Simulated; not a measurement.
Program: an electronic-structure code. Geometries: PBE0-D4/def2-TZVP. ΔE: electronic, gas phase. CCSD(T)/CBS is the MP2 limit (def2-TZVPP, def2-QZVPP) plus CCSD(T) − MP2 in def2-TZVPP, frozen cores. This one scheme is used for every species. Functionals use def2-TZVPP. B3LYP here is the variant with VWN-RPA as its local correlation; programs differ in this. For Ge outer-core shells are correlated without core-valence functions, which leaves a few kJ/mol of doubt a bond. Scalar relativity is left out up to krypton.

Reaction (ligand exchange at a Ge–C bond): `[F][GeH2][C](F)(F)F` + HCl → `[F][GeH2][Cl]` + `FC(F)F`

```
             level  ΔE (eV)
          BHLYP-D4    -1.38
             B3LYP    -1.30
RPA@PBE/def2-TZVPP    -1.22
     MP2/CBS(def2)    -1.34
```

Question: What does CCSD(T)/CBS give? (Best estimate.)

Answer: The calculation gave: -1.28 eV. The listed levels differ from it by -0.10, -0.02, 0.06, -0.06 eV.

Largest T1 diagnostic among the species: 0.013.

The D4 term adds +0.03 eV with B3LYP and +0.02 eV with PBE0; it sums over pairs of atoms, weighted by their polarisabilities, and B3LYP, whose exchange is more repulsive, gets the larger term. Leaving LDA and LC-ωPBE aside and taking each functional with its dispersion term where it has one, the values, not all of them listed here, spread over 0.19 eV, from BHLYP-D4 to BLYP-D4. LDA lies +0.07 eV from PBE without D4.

CCSD(T)/CBS has its own doubt, a few kJ/mol and more with outer-core shells, so smaller differences from it don't rank the levels.

Wall-clock times of runs on species here (2 to 8 atoms): LC-wPBE/def2-TZVPP single point, 0.7 s on 4 threads; PBE0-D4/def2-TZVPP single point (4 runs), 0.2 to 2.8 s each on 2 to 4 threads; PBE0-D4/def2-TZVP relaxation (4 runs), 0.65 to 29 s each on 2 to 4 threads; CCSD(T)/def2-QZVPP single point (2 runs), 0.95 to 44 s each on 2 to 4 threads. They ran on Arm Neoverse V1 or Arm Neoverse V2 (where recorded). Some hosts were shared, so the times are rough. The program was a development build.
